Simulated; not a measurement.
V III, configuration [Ar] 3d3 (the NIST ground configuration).

Method: non-relativistic Kohn-Sham, PBEsol, spin-unpolarised, spherical densities, point nucleus; computed with a radial shooting solver on a logarithmic mesh with Libxc functionals.

Energy parts (eV):
total: -25627.055
kinetic: 25602.523
electron-nucleus: -60440.802
Hartree: 10393.678
exchange-correlation: -1182.454

Orbitals (lengths in bohr, moments of r in powers of bohr):
1s: occ. 2; eigenvalue (eV) -5336.134; <1/r> 22.51; <r^4> 0.00009331
2s: occ. 2; eigenvalue (eV) -610.7114; <1/r> 4.731; <r^4> 0.02298
2p: occ. 6; eigenvalue (eV) -517.9504; <1/r> 4.675; <r^4> 0.01784
3s: occ. 2; eigenvalue (eV) -85.3984; <1/r> 1.468; <r^4> 1.808
3p: occ. 6; eigenvalue (eV) -60.2452; <1/r> 1.346; <r^4> 2.599
3d: occ. 3; eigenvalue (eV) -21.4023; <1/r> 1.011; <r^4> 11.43

The highest occupied level is 3d at -21.402 eV. The electron density at the nucleus is 8163 e/bohr^3. Virial ratio -V/T = 2.00096. Summed over all electrons, <r^2> = 16.83 bohr^2, which gives a Langevin (diamagnetic) susceptibility term of -13.3 x 10^-6 cm^3/mol.

Run on one thread of a shared host, so times are rough (Arm Neoverse N1): 0.09 s of CPU time, 0.09 s wall, 15 iterations on 2476 mesh points.
